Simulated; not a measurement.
The numbers below are computed, except where a source is named.
Se2+, 32 electrons, occupied as [Ar] 3d10 4s1 4p2 4f1 (not the ground configuration). Code: a radial shooting solver on a logarithmic mesh with Libxc functionals. Model: scalar-relativistic Kohn-Sham, XLYP, spin-polarised, spherical densities, point nucleus; open shells are filled with parallel spins first.

Unscreened Slater integrals over Kohn-Sham orbitals (cm^-1). They are taken over the spin-up orbitals.

integral    value
F0(4f,4f)   37387
F2(4f,4f)   19766
F4(4f,4f)   12911
F6(4f,4f)  9455.6
F0(4f,4p)   47588
F2(4f,4p)   12082
G2(4f,4p)  6059.0
G4(4f,4p)  3969.8
F0(4f,4s)   47874
G3(4f,4s)  3273.7
F0(4f,3d)   48286
F2(4f,3d)  2028.3
F4(4f,3d)  383.17
G1(4f,3d)  313.08
G3(4f,3d)  175.84
G5(4f,3d)  119.53
F0(4p,4p)  105920
F2(4p,4p)   56416
F0(4p,4s)  112600
G1(4p,4s)   75963
F0(4p,3d)  136280
F2(4p,3d)   30367
G1(4p,3d)   10885
G3(4p,3d)  9930.2
F0(4s,4s)  121040
F0(4s,3d)  153020
G2(4s,3d)   14526
F0(3d,3d)  321530
F2(3d,3d)  152600
F4(3d,3d)   95718

Derived for the open shells (J is the average intra-shell exchange parameter used in DFT+U). 4p: J = F2/5 = 11280 cm^-1; in LS coupling 1D lies 6 F2/25 = 13540 cm^-1 above 3P. 4f: F4/F2 = 0.653, F6/F2 = 0.478, J = (286 F2 + 195 F4 + 250 F6)/6435 = 1637 cm^-1.

Timing: the run behind this needed 0.2 s (wall time) on one thread of Arm Neoverse V2. The host was shared with other jobs.
